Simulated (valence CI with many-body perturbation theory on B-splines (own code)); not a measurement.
The numbers below are computed, except where a source is named.
# Rg XL: what each term of the Hamiltonian does

Level of theory: valence CI with perturbative core correlation (CI+MBPT): four valence electrons over a frozen Dirac-Fock core [Xe] 4f14, radial functions for each j: 9 s, 9 p, 10 d, 8 f, 5 g, 3 h, 1 i, with the one-electron correlation potential Σ1 (screened to all orders), the two-electron term Σ2, the three-electron term Σ3, Breit, model QED; selected single and double excitations, second order for the rest (own B-spline code, finite nucleus).

No measured spectrum was set against this ion. As an estimate, large intervals hold to a few tenths of a per cent, small ones and those within an open d or f shell to about a per cent. The list stops below the first excitations out of the core. Only levels of the ground parity were solved; by the run's estimate the other parity begins above the list, which can be wrong where configurations are misplaced. The start configuration was taken from a lighter ion of the sequence.

Each rung adds one term. CI alone is the Dirac-Coulomb CI over the frozen core; QED comes last and gives the full result, which names the levels. Energies are above (5d3/2^4) J=0 on the same rung, in cm⁻¹.

Levels are named by their leading jj configuration (3d3/2^4 stands for four electrons in 3d with j = 3/2), which in mixed levels can hold well under half, so a name can repeat and another be missing. Letters in brackets count levels of one name in rising energy.

| Level | CI alone | Σ1 | Σ2 | Σ3 | Breit | QED | Full |
| --- | --- | --- | --- | --- | --- | --- | --- |
| (5d3/2^3 5d5/2) J=1 | 281097 | +2206 | +999 | +311 | -4065 | +642 | 281190 |
| (5d3/2^3 5d5/2) J=4 | 317860 | +2229 | -1173 | -118 | -4572 | +645 | 314871 |
| (5d3/2^3 5d5/2) J=2 | 324284 | +2252 | -553 | -111 | -4318 | +652 | 322206 |
| (5d3/2^3 5d5/2) J=3 | 332856 | +2250 | -1413 | -260 | -4350 | +649 | 329732 |
| (5d3/2^2 5d5/2^2) J=2 [a] | 584782 | +4388 | +1718 | +227 | -8106 | +1278 | 584286 |
| (5d3/2^2 5d5/2^2) J=0 [a] | 585369 | +4405 | +2780 | -30 | -8019 | +1284 | 585788 |
| (5d3/2^2 5d5/2^2) J=4 [a] | 597717 | +4432 | +599 | +182 | -8550 | +1286 | 595668 |
| (5d3/2^2 5d5/2^2) J=3 [a] | 600489 | +4432 | +568 | -55 | -8351 | +1287 | 598369 |
| (5d3/2^2 5d5/2^2) J=5 | 614356 | +4440 | -922 | -99 | -8787 | +1284 | 610272 |
| (5d3/2^2 5d5/2^2) J=6 | 625631 | +4456 | -1866 | +9 | -9126 | +1285 | 620389 |
| (5d3/2^2 5d5/2^2) J=1 | 623171 | +4443 | +910 | -253 | -8234 | +1290 | 621326 |
| (5d3/2^2 5d5/2^2) J=3 [b] | 631524 | +4426 | -235 | -310 | -8442 | +1282 | 628246 |
| (5d3/2^2 5d5/2^2) J=4 [b] | 637498 | +4451 | -599 | -687 | -8712 | +1287 | 633238 |
| (5d3/2^2 5d5/2^2) J=2 [b] | 638543 | +4443 | +202 | -412 | -8424 | +1288 | 635639 |
| (5d3/2^2 5d5/2^2) J=2 [c] | 669043 | +4432 | +1607 | -687 | -8185 | +1287 | 667498 |
| (5d3/2^2 5d5/2^2) J=4 [c] | 684825 | +4456 | -1606 | -787 | -8460 | +1289 | 679717 |
| (5d3/2^2 5d5/2^2) J=2 [d] | 716955 | +4481 | -824 | -1352 | -8212 | +1297 | 712343 |
| (5d3/2^2 5d5/2^2) J=0 [b] | 759544 | +4509 | +355 | -1706 | -7996 | +1307 | 756013 |
| (5d3/2 5d5/2^3) J=4 [a] | 901733 | +6613 | +2669 | -121 | -12451 | +1927 | 900370 |

The middle columns are the shifts that each term adds.

Problem. How does the ionisation energy move along the ladder, and which term matters most?

Solution. CI alone 1427.8, + Σ1 1430.5, + Σ2 1432.4, + Σ3 1432.4, + Breit 1431.1, + QED 1431.3 eV. The largest step is Σ1, 2.7 eV.

Cost: the calculation behind this needed 2.3 min of wall time on one thread of Intel Xeon Platinum 8375C (Ice Lake). The host was shared, so the time is rough.
